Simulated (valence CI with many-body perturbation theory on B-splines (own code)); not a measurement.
Sensitivity of CI+MBPT for Ds105+

Computed by configuration interaction combined with many-body perturbation theory (CI+MBPT): three valence electrons over a frozen Dirac-Fock core [He], radial functions for each j: 6 s, 6 p, 5 d, 3 f, 1 g, with the one-electron correlation potential Σ1 (screened to all orders), the two-electron term Σ2, the three-electron term Σ3, Breit, model QED; selected single and double excitations, second order for the rest, scaled by the run's own slope (own B-spline code, finite nucleus).

The last digits are not significant, and no measured levels were compared; by estimate large intervals hold to a few tenths of a per cent, small ones and those within an open d or f shell to about a per cent.

The reference run has the lowest level (2s^2 2p1/2) J=1/2 and an ionisation energy of 50641.1 eV. Its largest variational space holds 3062 state functions.

Levels are named by their leading jj configuration (3d3/2^4 stands for four electrons in 3d with j = 3/2), which in mixed levels can hold well under half, so a name can repeat and another be missing. Letters in brackets count levels of one name in rising energy.

Changed runs:
A. size limit of the variational space 10000 → 3000; second order for the rest on → off
B. factor on the speed of light 1 → 100; QED terms on → off; core polarisation of operators on → off
C. scale of Σ1 1 → 1.1; core polarisation of operators on → off
D. start configuration 2s2 2p1 → 2s2 2p2 (bad on purpose)

Excitation energies of the reference run in eV, and shifts in cm⁻¹:

```
                     Level  Reference        A           B      C
        (2s 2p1/2^2) J=1/2        512        0    -2695926   -775
        (2s^2 2p3/2) J=3/2      10341     -0.1   -83398883   +773
(2s 2p1/2 2p3/2) J=3/2 [a]      10672     -0.1   -84641366   +8.2
    (2s 2p1/2 2p3/2) J=5/2      10708        0               +6.3
(2s 2p1/2 2p3/2) J=3/2 [b]      10856     -0.1   -84933941   +7.4
    (2s 2p1/2 2p3/2) J=1/2      10862     -0.1               +7.1
     (2p1/2^2 2p3/2) J=3/2      11370     +0.8               -751
        (2s 2p3/2^2) J=5/2      21045     -0.1               +800
        (2s 2p3/2^2) J=1/2      21245     -0.2               +802
        (2s 2p3/2^2) J=3/2      21248     -0.1  -167856584   +801
     (2p1/2 2p3/2^2) J=3/2      21610     -0.1                +16
     (2p1/2 2p3/2^2) J=5/2      21622        0  -169105130    +15
    Ionisation energy (eV)    50641.1  -0.0001    -11756.9  +0.12
```

A blank means that the level has no clear partner in that run.

Run D: It gave no result: the electrons of core and valence do not add up to the charge. The program said: "core and valence hold 6 electrons, the ion has 5".

Time and hardware: 4 of the runs behind this took 3.2 to 8.4 s of wall time each, on one thread of Arm Neoverse V1. The hosts were shared with other jobs.
